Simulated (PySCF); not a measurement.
C3H2F2O2, SMILES C=C1OC(F)(F)O1.

The structure is a stationary point at TPSSh-D3(BJ)/def2-SVP. This is a generated structure with no PubChem entry under its InChIKey; it may be hypothetical.

All values below come from ωB97X/def2-TZVP in PySCF.

Symmetry labels are those of the subgroup C2v that the program uses (full group C2v).

Task: List the valence orbital energies around the gap with their symmetry. (An estimate is asked for; the answer gives what the named calculation found.)

Result: 
| orbital | symmetry | energy (eV) |
|---|---|---|
| HOMO−7 | B1 | -16.24 |
| HOMO−6 | A2 | -16.13 |
| HOMO−5 | A1 | -15.49 |
| HOMO−4 | B2 | -15.03 |
| HOMO−3 | B1 | -14.57 |
| HOMO−2 | B1 | -13.67 |
| HOMO−1 | A2 | -13.04 |
| HOMO | B2 | -10.00 |
| LUMO | B2 | 2.65 |
| LUMO+1 | B1 | 3.99 |
| LUMO+2 | A1 | 3.99 |
| LUMO+3 | A1 | 4.78 |
